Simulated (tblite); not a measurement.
Species: C9H9 (doublet state).
Z-matrix (Å and degrees, GFN2-xTB geometry), rows numbered from 1:
```
C 
C   1  1.3273
C   2  1.5001  1  122.23
C   2  1.4773  1  121.23  3   179.84
C   4  1.3918  2  120.96  1   135.60
C   5  1.3921  4  120.53  2  -179.50
C   6  1.3634  5  117.53  4    -0.78
C   7  1.3634  6  124.56  5     0.22
C   8  1.3918  7  117.45  6     0.39
H   1  1.0773  2  121.68  3    -0.11
H   1  1.0768  2  121.96  3   178.37
H   3  1.0891  2  110.23  1   130.83
H   3  1.0894  2  110.67  1  -110.04
H   3  1.0869  2  110.68  1    10.01
H   5  1.0802  4  120.47  2    -0.94
H   6  1.0797  5  120.32  4   179.11
H   8  1.0797  7  122.19  6  -179.43
H   9  1.0807  4  119.79  2    -1.08
```

Computed values, GFN2-xTB/tblite, gas phase, harmonic and unscaled. This tight-binding method is rough: wavenumbers can miss measured ones by several per cent, in bad cases by 10 to 20. One conformer, not necessarily the lowest. Open shells enter through the occupations alone, without spin polarisation, and single modes of such species can be off by tens of per cent.

Harmonic wavenumbers (cm⁻¹): 37.8, 123.1, 140.7, 206.0, 325.0, 333.1, 351.7, 477.4, 510.8, 518.0, 562.0, 639.8, 708.8, 727.8, 782.4, 827.0, 888.3, 894.0, 902.6, 939.8, 964.6, 1015.3, 1038.9, 1087.0, 1118.2, 1125.9, 1173.5, 1239.2, 1271.6, 1298.4, 1379.5, 1396.0, 1415.9, 1436.4, 1479.5, 1483.9, 1531.5, 1596.1, 1699.1, 3004.5, 3020.7, 3045.3, 3065.5, 3067.9, 3076.6, 3078.5, 3101.6, 3126.3.

A = 3588, B = 1249, C = 999.0 MHz; mass 117.070 u (most abundant isotopes); point group C1, symmetry number 1; spin multiplicity 2.

Task: What is the zero-point energy?

Result: ½Σν̃ = 31617 cm⁻¹ = 378.22 kJ/mol.

Task: Entropy at 298.15 K, 1 bar (ideal gas, RRHO, classical rotation)?

Result: Translation 168.26, rotation 119.93, vibration 92.44, spin (R ln 2) 5.76: S = 386.4 J/(mol K).

Task: And Cp and H(298.15 K) − H(0)?

Result: Cp = 144.06 J/(mol K), of which vibrations give 110.81 (their classical limit is 48 R = 399.1); H(298.15 K) − H(0) = 25.00 kJ/mol without the zero-point energy, 15.09 from vibrations.

Task: How do the functions run with temperature in this model?

Result: 
| T (K) | S (J/(mol K)) | Cp (J/(mol K)) | H − H(0) (kJ/mol) | G − H(0) (kJ/mol) | ln q(vib) |
| --- | --- | --- | --- | --- | --- |
| 100 | 282.6 | 64.0 | 4.76 | -23.50 | 1.28 |
| 200 | 338.0 | 101.6 | 12.97 | -54.63 | 3.09 |
| 300 | 387.3 | 144.9 | 25.27 | -90.91 | 5.07 |
| 500 | 480.5 | 222.6 | 62.42 | -177.81 | 9.35 |
| 800 | 602.5 | 295.4 | 141.18 | -340.83 | 15.94 |
| 1000 | 671.9 | 326.1 | 203.50 | -468.42 | 20.14 |

q(vib) and H(0) count from the zero-point level.

Task: Which modes carry the vibrational entropy at 298.15 K?

Result: 37.8 cm⁻¹: 22.47; 123.1 cm⁻¹: 12.77; 140.7 cm⁻¹: 11.69; 206.0 cm⁻¹: 8.70; 325.0 cm⁻¹: 5.38; 333.1 cm⁻¹: 5.21 J/(mol K); the other 42 give 26.22 together.

Hindered rotation and anharmonicity are outside this model. Other conformers, if any are populated, would add a mixing term that is left out. The structure is chiral; the term R ln 2 for an equal mix with its mirror image is left out.

The GFN2-xTB harmonic vibrations run behind this (18 atoms in its input) took 1.1 s on one thread of AMD EPYC, with a peak memory of 0.18 GiB. The host was shared, so the time is rough.
